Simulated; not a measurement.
Values are calculated unless marked as measured or tabulated.
All-electron atom: Th XLVII in [Kr] 4d8. Level of theory: scalar-relativistic Kohn-Sham, SCAN, spin-polarised, spherical densities, finite nucleus; open shells are filled with parallel spins first (spin-orbit coupling, left out, can overturn this in heavy ions); meta-GGA in the generalised Kohn-Sham scheme; Fermi nuclear charge, rms radius 5.7848 fm (a radial shooting solver on a logarithmic mesh with Libxc functionals).

Radial electron density D(r) = 4 pi r^2 rho(r):

r (bohr),D(r) (e/bohr),spin D(r)
0.0005558,8.724,0.0000227
0.0007065,12.23,0.0000317
0.0008982,17.01,0.0000437
0.001142,23.41,0.0000597
0.001452,31.81,0.0000802
0.001845,42.53,0.000106
0.002346,55.75,0.000136
0.002982,71.27,0.000170
0.003761,87.71,0.000206
0.004781,104.6,0.000250
0.006078,118.9,0.000330
0.007726,127.6,0.000564
0.009822,128.6,0.00137
0.01249,122.6,0.00414
0.01587,115.2,0.0130
0.02018,115.6,0.0397
0.02565,131.2,0.114
0.03261,157.4,0.302
0.04146,175.3,0.716
0.0527,167.1,1.47
0.067,143.9,2.51
0.08517,140.2,3.26
0.1083,159.1,2.73
0.1376,151.2,0.838
0.1736,101.5,0.0638
0.2207,66.97,3.09
0.2805,72.67,7.48
0.3566,61.83,7.32
0.4533,26.27,3.36
0.5763,4.859,0.680
0.7326,0.3375,0.0523
0.9314,0.007161,0.00123

D(r) has 4 maxima, at r = 0.00899, 0.0435, 0.118, 0.297 bohr, and minima at 0.0179, 0.0780, 0.232 bohr, inside which lie 1.85, 10.97, 29.14 electrons.

The run behind this took 0.23 s of wall time on one thread (processor not recorded).
